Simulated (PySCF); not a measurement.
**What each rung costs, and what it gives**

Saddle point of CH₈AlNO, closed shell (CH₆AlNO ([CH3][Al]([NH2])[OH]) + H₂ → CH₅AlO ([CH3][AlH][OH]) + NH₃ (still joined by a long Al–N bond); bonds formed: Al1–H6, N2–H5; bonds broken: H5–H6; bonds weakened to dative contacts: Al1–N2), PBE0-D4/def2-TZVP structure:

```xyz
12
angstrom
Al -0.0834 0.2054 -0.3354
N 1.5104 0.6410 0.5836
C -1.0502 -1.3932 0.2106
O 0.0390 0.7998 -1.9301
H 0.4060 1.3983 0.9246
H -0.5821 1.5845 0.7509
H 1.9212 0.0641 1.3039
H 2.2298 1.1737 0.1131
H -1.1041 -1.4821 1.2998
H -0.5625 -2.2972 -0.1687
H -2.0780 -1.4009 -0.1648
H -0.6459 0.7066 -2.5876
```

Barriers are electronic and count from the start structure reached by relaxing down the imaginary mode.

Program: PySCF 2.14 with density fitting (its default auxiliary sets; JK sets also for MP2 and CCSD(T)). Basis: as named in each row. Cores are frozen in the correlated methods. B3LYP uses VWN-RPA correlation. Extrapolation: Hartree–Fock as exp(−7.88 √X), correlation as X^−2.97.

Times are rough, for one single point on 4 threads of a shared host (Arm Neoverse V1).

The estimate by CCSD(T) at an estimated basis limit (MP2 extrapolated from triple and quadruple zeta, plus CCSD(T) − MP2 in triple zeta) is 22.79 kcal/mol.

```csv
method,basis,time (s),barrier (kcal/mol),method less estimate
HF,STO-3G,under 1,40.28,17.49
B3LYP-D4,6-31G,4,23.29,0.50
PBE0-D4,def2-SVP,6,14.27,-8.52
PBE-D4,def2-SVP,7,12.05,-10.74
MP2,def2-QZVPP,9,22.78,-0.01
SPW92,def2-TZVPP,17,9.38,-13.41
PBE0-D4,def2-TZVPP,18,17.90,-4.89
B3LYP-D4,def2-TZVPP,19,21.15,-1.64
BHLYP-D4,def2-TZVPP,19,23.41,0.62
PBE-D4,def2-TZVPP,20,16.19,-6.60
r2SCAN-D4,def2-TZVPP,52,17.58,-5.21
CCSD(T),def2-SVP,57,19.91,-2.88
wB97M-V,def2-TZVPP,270,21.96,-0.83
CCSD(T),def2-TZVPP,1100,22.57,-0.22
```

All methods are single points on the PBE0-D4 structures.

No T1 diagnostic of these runs exceeds 0.012.

Labels in which every atom is bracketed show which atoms are joined, not bond orders.
